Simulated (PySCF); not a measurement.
These are PySCF with B3LYP-D3(BJ)/def2-TZVP // B3LYP-D3(BJ)/def2-SVP values and carry that method's errors. All species are isolated molecules in the gas phase. One relaxed conformer stands for a flexible species; it need not be the lowest. B3LYP has the VWN-RPA correlation part, as in Gaussian. 

Reference species (SMILES): `C[N](C)[In]([N](C)C)[N](C)C` (neutral, multiplicity 1).

```
Property          Value
-------------  --------
LUMO           -1.18 eV
HOMO–LUMO gap   4.28 eV
```

Changed species: `[In]([Br])([Br])[Br]` (0 of 3 Br replaced by N(CH3)2; the reference has 3 of 3 Br replaced by N(CH3)2).

Problem. Predict the effect on the LUMO and HOMO–LUMO gap.

Solution. the LUMO drops by 2.39 eV, to -3.57 eV; the HOMO–LUMO gap increases by 0.60 eV, to 4.88 eV.
